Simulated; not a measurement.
The numbers below are computed, except where a source is named.
All-electron atom: Lr68.2+ in [Ar] 3d10 4s1.8 4p5 (fractional occupations, a model configuration). Code: a radial shooting solver on a logarithmic mesh with Libxc functionals. Model: Dirac Kohn-Sham, PBE, spin-unpolarised, spherical densities, point nucleus; open shells fill j = l - 1/2 first.

Unscreened Slater integrals over Kohn-Sham orbitals (cm^-1). Large and small components are both included.

\begin{tabular}{lr}
integral & value \\ \hline
F0(4p3/2,4p3/2) & 740720 \\
F2(4p3/2,4p3/2) & 378930 \\
F0(4p3/2,4p1/2) & 779990 \\
G2(4p3/2,4p1/2) & 360640 \\
F0(4p3/2,4s1/2) & 772180 \\
G1(4p3/2,4s1/2) & 490110 \\
F0(4p3/2,3d5/2) & 936980 \\
F2(4p3/2,3d5/2) & 278030 \\
G1(4p3/2,3d5/2) & 87885 \\
G3(4p3/2,3d5/2) & 90228 \\
F0(4p1/2,4p1/2) & 830860 \\
F0(4p1/2,4s1/2) & 820100 \\
G1(4p1/2,4s1/2) & 534680 \\
F0(4p1/2,3d5/2) & 1026100 \\
G3(4p1/2,3d5/2) & 109080 \\
F0(4s1/2,4s1/2) & 810810 \\
F0(4s1/2,3d5/2) & 1003200 \\
G2(4s1/2,3d5/2) & 103610 \\
F0(3d5/2,3d5/2) & 1664700 \\
F2(3d5/2,3d5/2) & 857860 \\
F4(3d5/2,3d5/2) & 554260 \\
\end{tabular}

Timing: the calculation behind this took 0.1 s of wall time on one thread (processor not recorded).
